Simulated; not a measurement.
**A geometry optimisation of CHBCuSe+ with PBE0-D3(BJ)/pcseg-1**

The starting geometry of this gas-phase triplet was optimised with GFN2-xTB as a singlet.

```xyz
5

C     0.2482    0.4010   -0.7877
B     0.4560   -0.3392    0.4176
Cu    1.2587    0.2631   -2.4394
Se    0.7708   -1.2800    1.8509
H    -0.5385    1.1437   -0.8804
```

**Question.** Predict what it relaxes into with PBE0-D3(BJ)/pcseg-1.

**Answer.** New bonds form, giving a structure given below by its coordinates. Contacts that close: B2–Cu3 (3.03 → 2.11 Å), Cu3–Se4 (4.59 → 2.56 Å).

The energy falls by 0.49 eV over 16 steps:

```tsv
step	E − E(last) (eV)
1	0.490
3	0.333
4	0.240
6	0.118
8	0.093
9	0.087
11	0.028
13	0.001
14	0.000
16	0.000
```

Final geometry (Å):

```yaml
atoms:
  - { symbol: C, position_ang: [-0.1533, 0.7104, -0.6808] }
  - { symbol: B, position_ang: [0.2371, -0.1250, 0.3811] }
  - { symbol: Cu, position_ang: [1.4552, -0.4376, -1.3117] }
  - { symbol: Se, position_ang: [1.3299, -1.4090, 1.0520] }
  - { symbol: H, position_ang: [-0.6737, 1.4497, -1.2796] }
```

Frequencies at the end are all real (lowest 116 cm⁻¹). Open shells are spin-unrestricted. The triplet needn't be the ground state. Run with an electronic-structure code, 77 s on 2 threads of Arm Neoverse V2, on a shared host.
